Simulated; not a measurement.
Hs2+, configuration [Rn] 5f13 6d5.5 7s1 7p0.5 (fractional occupations, a model configuration).

Calculated with a radial shooting solver on a logarithmic mesh with Libxc functionals: scalar-relativistic Kohn-Sham, LDA (Slater exchange, Perdew-Wang correlation), spin-unpolarised, spherical densities, finite nucleus; Fermi nuclear charge, rms radius 5.97 fm (estimated from 0.836 A^(1/3) + 0.57 fm).

Energy parts (hartree):
| part | energy |
|---|---|
| total | -42502.2729 |
| kinetic | 54562.7054 |
| electron-nucleus | -111671.6244 |
| Hartree | 15221.9459 |
| exchange-correlation | -615.2997 |

Orbitals (lengths in bohr, moments of r in powers of bohr; <r^-3> diverges for s and p1/2; r(90%) holds 90 % of the orbital's charge):
\begin{tabular}{lrrrrrr}
orbital & occ. & eigenvalue (hartree) & r(90%) & <r^4> & <1/r> & <r^-3> \\ \hline
1s & 2 & -6395.472 & 0.0199 & 7.859e-08 & 170.4 & - \\
2s & 2 & -1279.704 & 0.0696 & 9.814e-06 & 40.27 & - \\
2p & 6 & -986.8248 & 0.0717 & 0.00001108 & 29.84 & 97360 \\
3s & 2 & -340.0645 & 0.169 & 0.0003474 & 14.49 & - \\
3p & 6 & -261.4677 & 0.185 & 0.0004877 & 11.65 & 25210 \\
3d & 10 & -209.8353 & 0.175 & 0.0003892 & 10.55 & 2337 \\
4s & 2 & -95.66042 & 0.350 & 0.006547 & 6.351 & - \\
4p & 6 & -70.17728 & 0.392 & 0.01021 & 5.266 & 7194 \\
4d & 10 & -50.52244 & 0.413 & 0.01242 & 4.726 & 625.4 \\
4f & 14 & -31.70231 & 0.408 & 0.01162 & 4.376 & 146.4 \\
5s & 2 & -24.54491 & 0.685 & 0.09751 & 2.997 & - \\
5p & 6 & -16.12220 & 0.792 & 0.1736 & 2.485 & 2007 \\
5d & 10 & -9.08108 & 0.916 & 0.3068 & 2.113 & 151.7 \\
5f & 13 & -2.60531 & 1.20 & 0.9140 & 1.652 & 24.15 \\
6s & 2 & -4.81520 & 1.43 & 1.848 & 1.336 & - \\
6p & 6 & -2.63460 & 1.81 & 4.661 & 1.036 & 377.0 \\
6d & 5.5 & -0.96375 & 2.69 & 22.54 & 0.7081 & 16.38 \\
7s & 1 & -0.94933 & 3.45 & 61.47 & 0.5238 & - \\
7p & 0.5 & -0.55996 & 4.66 & 202.7 & 0.3829 & 47.49 \\
\end{tabular}

The highest occupied level is 7p at -15.237 eV. The electron density at the nucleus is 2.807e+07 e/bohr^3 (large components only). Summed over all electrons, <r^2> = 65.66 bohr^2, which gives a Langevin (diamagnetic) susceptibility term of -52 x 10^-6 cm^3/mol.

Cost: the run behind this took 0.19 s on one thread (processor not recorded).
